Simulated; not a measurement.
Two isomers of CH6BFOSi: A = `CB(F)[SiH2]O`, B = `FCOB[SiH3]`.

Program: an electronic-structure code. Geometries: PBE0-D4/def2-TZVP. ΔE: electronic, gas phase. CCSD(T)/CBS adds triple-zeta CCSD(T) − MP2 to the extrapolated MP2 energy (def2 sets, frozen cores). Functionals use def2-TZVPP. One conformer a species, not always the lowest.

**Question.** Which isomer does CCSD(T)/CBS put lower? Give the gap. (Best estimate.)

**Answer.** Computed: A, by 57.8 kcal/mol.

**Question.** Give E(B) − E(A) in kcal/mol with B2PLYP, ωB97M-V, PBE-D4, CCSD/def2-TZVPP, r2SCAN-D4, PBE0-D4, HF/def2-TZVPP. (Estimate.)

**Answer.** The program gave: B2PLYP 57.0, ωB97M-V 56.4, PBE-D4 54.1, CCSD/def2-TZVPP 56.5, r2SCAN-D4 56.8, PBE0-D4 55.6, HF/def2-TZVPP 55.6. None reverses the order clearly.

Largest T1 diagnostic: 0.014.

From PBE to PBE0 (25 % exact exchange), in def2-TZVPP and without D4, E(B) − E(A) moves by +1.4 kcal/mol.

Wall-clock times of runs on species here (11 atoms): PBE-D4/def2-TZVPP single point (2 runs), 1.9 to 2.2 s each; PBE0-D4/def2-TZVP vibrational analysis, 2.7 min. They ran on 4 threads of Arm Neoverse V2 or virtual AMD Turin. The hosts were shared, and the program was a development build.
